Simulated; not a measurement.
Ionisation ladder of uranium, from U I to U XXII. Each ion is in the ground configuration listed by NIST, and IE = E(next ion) - E(this ion). All-electron calculation, scalar-relativistic Kohn-Sham, BLYP, spin-polarised, spherical densities, finite nucleus; open shells are filled with parallel spins first (spin-orbit coupling, left out, can overturn this in heavy ions); Fermi nuclear charge, rms radius 5.8571 fm. Program: a radial shooting solver on a logarithmic mesh with Libxc functionals.

species       configuration  E (hartree)  IE, Delta-SCF (eV)  -e(HOMO) (eV)     HOMO  IE, NIST (eV)       kind  error (eV)
U I        [Rn] 5f3 6d1 7s2  -27962.6987               5.511          2.447    6d up          6.194       exp.      -0.683
U II           [Rn] 5f3 7s2  -27962.4962              11.591          9.674  7s down           11.6       exp.      -0.009
U III              [Rn] 5f4  -27962.0702              19.938         13.906    5f up           19.8       exp.      +0.138
U IV               [Rn] 5f3  -27961.3375              33.078         26.200    5f up             37       exp.      -3.622
U V                [Rn] 5f2  -27960.1220              47.623         40.093    5f up             46     theory      +1.623
U VI               [Rn] 5f1  -27958.3719              63.319         55.243    5f up             62  semi-emp.      +1.319
U VII                  [Rn]  -27956.0449              92.264         85.801       6p             89     theory      +3.264
U VIII             [Hg] 6p5  -27952.6543              105.46         98.886  6p down            101     theory        +4.5
U IX               [Hg] 6p4  -27948.7787              118.91         112.20  6p down            116     theory        +2.9
U X                [Hg] 6p3  -27944.4090              135.93         128.89    6p up            129     theory        +7.0
U XI               [Hg] 6p2  -27939.4138              150.28         143.17    6p up            158     theory        -7.7
U XII              [Hg] 6p1  -27933.8912              164.74         157.60    6p up            173     theory        -8.3
U XIII                 [Hg]  -27927.8371              213.90         205.75       6s            210     theory        +3.9
U XIV    [Xe] 4f14 5d10 6s1  -27919.9764              232.21         223.84    6s up            227     theory        +5.2
U XV         [Xe] 4f14 5d10  -27911.4429              327.13         314.57       5d            323     theory        +4.1
U XVI         [Xe] 4f14 5d9  -27899.4212              352.89         340.16  5d down            348     theory        +4.9
U XVII        [Xe] 4f14 5d8  -27886.4527              379.02         366.13  5d down            375     theory        +4.0
U XVIII       [Xe] 4f14 5d7  -27872.5240              405.48         392.44  5d down            402     theory        +3.5
U XIX         [Xe] 4f14 5d6  -27857.6228              432.29         419.09  5d down            431     theory        +1.3
U XX          [Xe] 4f14 5d5  -27841.7366              466.75         453.06    5d up            458     theory        +8.8
U XXI         [Xe] 4f14 5d4  -27824.5838              494.91         481.07    5d up            497     theory        -2.1
U XXII        [Xe] 4f14 5d3  -27806.3961              523.38         509.41    5d up            525     theory        -1.6

Reference values: NIST Atomic Spectra Database (exp. = measured, semi-emp. = semi-empirical, theory = theoretical value adopted there). Errors are taken from the NIST values before rounding. The ionisation energy per charge of the ion left behind rises most, in proportion, at U XV ([Xe] 4f14 5d10), from 16.586 to 21.809 eV. Against the entries that are not theoretical the mean signed error is -3.6 % and the largest -11.0 %. Open shells are spherical and high-spin; term and fine-structure splittings are not resolved. Spin-orbit splitting is averaged out at the scalar-relativistic level.

Timing: 23 timed runs behind this took 0.29 to 4 s of wall time each (median 0.33 s), on one thread (processor not recorded).
